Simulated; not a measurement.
Bk9+, 88 electrons, occupied as [Hg] 5f6 6p2.

Method: scalar-relativistic Kohn-Sham, PBE, spin-polarised, spherical densities, finite nucleus; open shells are filled with parallel spins first (spin-orbit coupling, left out, can overturn this in heavy ions); Fermi nuclear charge, rms radius 5.82 fm (estimated from 0.836 A^(1/3) + 0.57 fm); computed with a radial shooting solver on a logarithmic mesh with Libxc functionals.

Energy parts (eV):
part                       energy
total                  -871515.07
kinetic                1048199.03
electron-nucleus      -2215712.21
Hartree                 310018.83
exchange-correlation    -14020.72

Orbitals (lengths in bohr, moments of r in powers of bohr; r(max) is where P^2 peaks; r(90%) holds 90 % of the orbital's charge):
| orbital | occ. | eigenvalue (eV) | r(max) | r(90%) | <r^2> |
|---|---|---|---|---|---|
| 1s up | 1 | -132194.7 | 0.007360 | 0.0235 | 0.0002247 |
| 1s down | 1 | -132194.6 | 0.007360 | 0.0235 | 0.0002247 |
| 2s up | 1 | -25343.03 | 0.04444 | 0.0828 | 0.003332 |
| 2s down | 1 | -25342.94 | 0.04444 | 0.0828 | 0.003332 |
| 2p up | 3 | -20676.66 | 0.03857 | 0.0819 | 0.003069 |
| 2p down | 3 | -20676.54 | 0.03857 | 0.0819 | 0.003069 |
| 3s up | 1 | -6607.837 | 0.1262 | 0.201 | 0.02136 |
| 3s down | 1 | -6606.810 | 0.1262 | 0.201 | 0.02136 |
| 3p up | 3 | -5328.093 | 0.1303 | 0.212 | 0.02340 |
| 3p down | 3 | -5327.004 | 0.1303 | 0.212 | 0.02340 |
| 3d up | 5 | -4304.299 | 0.1068 | 0.200 | 0.01958 |
| 3d down | 5 | -4303.430 | 0.1068 | 0.200 | 0.01958 |
| 4s up | 1 | -1833.982 | 0.2802 | 0.420 | 0.09738 |
| 4s down | 1 | -1833.264 | 0.2803 | 0.420 | 0.09739 |
| 4p up | 3 | -1416.529 | 0.3020 | 0.460 | 0.1153 |
| 4p down | 3 | -1415.909 | 0.3021 | 0.460 | 0.1153 |
| 4d up | 5 | -1026.924 | 0.3046 | 0.487 | 0.1249 |
| 4d down | 5 | -1026.232 | 0.3046 | 0.486 | 0.1249 |
| 4f up | 7 | -625.7260 | 0.2618 | 0.494 | 0.1201 |
| 4f down | 7 | -624.6860 | 0.2619 | 0.494 | 0.1200 |
| 5s up | 1 | -519.8757 | 0.5743 | 0.846 | 0.4031 |
| 5s down | 1 | -516.6243 | 0.5733 | 0.843 | 0.4009 |
| 5p up | 3 | -387.2609 | 0.6404 | 0.961 | 0.5144 |
| 5p down | 3 | -383.1664 | 0.6389 | 0.957 | 0.5105 |
| 5d up | 5 | -255.3182 | 0.7152 | 1.13 | 0.6861 |
| 5d down | 5 | -250.3683 | 0.7124 | 1.12 | 0.6786 |
| 5f up | 6 | -131.6546 | 0.8605 | 1.52 | 1.176 |
| 5f down | 0 | -125.7544 | 0.8525 | 1.52 | 1.173 |
| 6s up | 1 | -178.2565 | 1.170 | 1.71 | 1.673 |
| 6s down | 1 | -171.8488 | 1.168 | 1.73 | 1.688 |
| 6p up | 2 | -139.9925 | 1.352 | 1.99 | 2.249 |
| 6p down | 0 | -134.1724 | 1.358 | 2.02 | 2.303 |

The highest occupied level is 5f up at -131.65 eV. The configuration is held as typed, so some empty levels lie below it. Spin moment in Bohr magnetons: 8. The spin density at the nucleus is -84.2 e/bohr^3 (1s -6.3, 2s -1.7, 3s -26.8, 4s 28.8, 5s -100.6, 6s 22.4). The electron density at the nucleus is 1.055e+07 e/bohr^3 (large components only). For comparison, the ionisation energy in NIST's Atomic Spectra Database is 147 eV (theoretical). In exact Kohn-Sham theory the highest level is minus the ionisation energy, but local and semilocal functionals leave it too shallow, through self-interaction and a potential that decays too fast; potentials with the right tail come closer. The density falls to 0.001 e/bohr^3 at r = 2.70 bohr.

The calculation behind this took 0.29 s (wall time) on one thread (processor not recorded).
